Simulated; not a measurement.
Species: the radon ion Rn+. Configuration: [Hg] 6p5. Method: Dirac Kohn-Sham, BLYP, spin-unpolarised, spherical densities, finite nucleus; open shells fill j = l - 1/2 first; Fermi nuclear charge, rms radius 5.6915 fm; computed with a radial shooting solver on a logarithmic mesh with Libxc functionals.

Normalised radial functions P(r) = r R(r) (large component), r in bohr:

r           6p1/2    6p3/2
0.001681   0.0098   0.0019
0.001957   0.0115   0.0025
0.002278   0.0134   0.0033
0.002652   0.0158   0.0044
0.003087   0.0187   0.0057
0.003594   0.0221   0.0075
0.004184   0.0262   0.0097
0.004832   0.0308   0.0124
0.005625   0.0365   0.0159
0.006548   0.0432   0.0204
0.007623   0.0511   0.0260
0.008874   0.0601   0.0327
0.01033    0.0703   0.0409
0.01203    0.0814   0.0505
0.014      0.0933   0.0614
0.0163     0.1054   0.0735
0.01882    0.1160   0.0856
0.02192    0.1252   0.0981
0.02551    0.1306   0.1091
0.0297     0.1300   0.1167
0.03458    0.1210   0.1185
0.04025    0.1012   0.1119
0.04686    0.0689   0.0943
0.05455    0.0242   0.0641
0.06351   -0.0305   0.0212
0.07335   -0.0861  -0.0285
0.08539   -0.1397  -0.0842
0.0994    -0.1755  -0.1329
0.1157    -0.1804  -0.1618
0.1347    -0.1443  -0.1580
0.1568    -0.0660  -0.1137
0.1826     0.0428  -0.0312
0.2126     0.1563   0.0735
0.2474     0.2392   0.1720
0.2858     0.2584   0.2287
0.3327     0.1971   0.2225
0.3873     0.0580   0.1388
0.4509    -0.1239  -0.0069
0.5249    -0.2930  -0.1741
0.6111    -0.3903  -0.3093
0.7114    -0.3743  -0.3636
0.8281    -0.2357  -0.3093
0.9641    -0.0025  -0.1507
1.113      0.2566   0.0648
1.296      0.5108   0.3121
1.509      0.6957   0.5289
1.757      0.7835   0.6763
2.045      0.7721   0.7354
2.381      0.6809   0.7087
2.772      0.5421   0.6155
3.227      0.3903   0.4850
3.756      0.2532   0.3464
4.338      0.1514   0.2288
5.05       0.0776   0.1317
5.879      0.0343   0.0662
6.844      0.0128   0.0286
7.968      0.0040   0.0104

6p1/2: eigenvalue -18.518 eV, 4 radial nodes at r = 0.0585, 0.173, 0.407, 0.965 bohr, <r> = 2.16 bohr, 90 % of the charge inside 3.16 bohr. 6p3/2: eigenvalue -14.582 eV, 4 radial nodes at r = 0.0677, 0.191, 0.448, 1.07 bohr, <r> = 2.45 bohr, 90 % of the charge inside 3.61 bohr.

Cost: the run behind this took 0.19 s of wall time on one thread (processor not recorded).
